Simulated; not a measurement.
The numbers below are computed, except where a source is named.
Exchange energies: the exact (Fock) value of the Kohn-Sham orbitals and density-functional approximations, as 100 (|E| - |E exact|)/|E exact|, negative where the magnitude is too small. Species: No2+ [Rn] 5f14; Sr+ [Kr] 5s1; Zn2+ [Ar] 3d10. Level of theory: non-relativistic Kohn-Sham, PBE, spin-polarised, spherical densities, point nucleus (a radial shooting solver on a logarithmic mesh with Libxc functionals). Every spin shell is full or empty, so the densities are truly spherical. Functionals are evaluated on that one density, not self-consistently.

| functional | No2+ | Sr+ | Zn2+ |
|---|---|---|---|
| exact (hartree) | -511.509 | -101.776 | -69.1549 |
| LDA | -3.36 | -5.44 | -5.77 |
| PBE | -0.29 | -0.42 | -0.18 |
| OPTX | +2.22 | +0.92 | +0.97 |
| WC | -0.52 | -0.96 | -0.83 |
| AM05 | -3.21 | -5.01 | -5.21 |
| SOGGA | -1.59 | -2.51 | -2.48 |
| B86b | +0.01 | +0.04 | +0.33 |
| EV93 | -0.53 | -0.08 | +0.46 |
| revTPSS | -0.85 | -0.84 | -0.51 |
| SCAN | +0.02 | +0.24 | +0.40 |
| MS2 | -0.65 | -0.46 | -0.16 |
| Tao-Mo | -0.79 | -0.70 | -0.37 |
| TASK | -1.62 | -2.42 | -2.46 |
| MVS | +0.06 | +0.03 | +0.18 |

Time and hardware: 3 timed runs behind this took 0.17 to 0.37 s of wall time each, on one thread (processor not recorded).
